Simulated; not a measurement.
```yaml
crystal:
  periodic: [false, false, false]
  atoms:
    - {symbol: C, position_ang: [4.192483, 0.488713, 0.051075]}
    - {symbol: C, position_ang: [2.983267, -0.430152, 0.095845]}
    - {symbol: C, position_ang: [1.660260, 0.327274, 0.027338]}
    - {symbol: C, position_ang: [0.503933, -0.640839, 0.138693]}
    - {symbol: N, position_ang: [-0.865366, -0.034898, 0.016530]}
    - {symbol: C, position_ang: [-1.056643, 1.043774, 1.028864]}
    - {symbol: C, position_ang: [-1.904284, -1.107246, 0.227466]}
    - {symbol: C, position_ang: [-3.179480, -0.535686, -0.373198]}
    - {symbol: C, position_ang: [-2.707976, 0.481952, -1.436247]}
    - {symbol: C, position_ang: [-1.182324, 0.463520, -1.357124]}
    - {symbol: H, position_ang: [4.213454, 1.086129, -0.875909]}
    - {symbol: H, position_ang: [5.130742, -0.084340, 0.098864]}
    - {symbol: H, position_ang: [4.190234, 1.191558, 0.900118]}
    - {symbol: H, position_ang: [3.033896, -1.156507, -0.735315]}
    - {symbol: H, position_ang: [2.997728, -1.026280, 1.024536]}
    - {symbol: H, position_ang: [1.616783, 0.911687, -0.910384]}
    - {symbol: H, position_ang: [1.630615, 1.045580, 0.862556]}
    - {symbol: H, position_ang: [0.507000, -1.135854, 1.132059]}
    - {symbol: H, position_ang: [0.558477, -1.413027, -0.644632]}
    - {symbol: H, position_ang: [-0.837839, 0.606550, 2.023360]}
    - {symbol: H, position_ang: [-2.095135, 1.391152, 0.990618]}
    - {symbol: H, position_ang: [-0.381873, 1.874691, 0.796336]}
    - {symbol: H, position_ang: [-1.548984, -1.984025, -0.332588]}
    - {symbol: H, position_ang: [-1.912070, -1.366098, 1.303014]}
    - {symbol: H, position_ang: [-3.797486, -0.050835, 0.395888]}
    - {symbol: H, position_ang: [-3.791228, -1.340083, -0.803072]}
    - {symbol: H, position_ang: [-3.036198, 0.216652, -2.450581]}
    - {symbol: H, position_ang: [-3.103689, 1.486724, -1.230792]}
    - {symbol: H, position_ang: [-0.700585, 1.435808, -1.520044]}
    - {symbol: H, position_ang: [-0.748686, -0.262147, -2.060302]}
    - {symbol: I, position_ang: [-0.369004, -1.483757, 3.616998]}
basis:
  gaussian: {orbitals: def2-TZVP}
magnetization: {spin_polarized: true, initial_magnetization: 2}
hamiltonian: {xc: pbe0, dispersion: d4}
scf: {omitted_lower_state_checks: [starts]}
output: {orbitals: {seedname: orbitals}}
```

```sh
$ dft run in.yaml --threads 4 --pin off --events-out ev --progress --plain --max-ram 6963MiB
```

Does this run fit into the memory that it is given?

No. It has 480 basis functions, and the program plans for 8 GiB where 7 GiB are given.

Time and hardware: the PBE0-D4/def2-TZVP single point behind this (31 atoms in its input) lasted 13 s of wall time on 4 threads of Arm Neoverse V1. The host was shared, and the program was a development build.
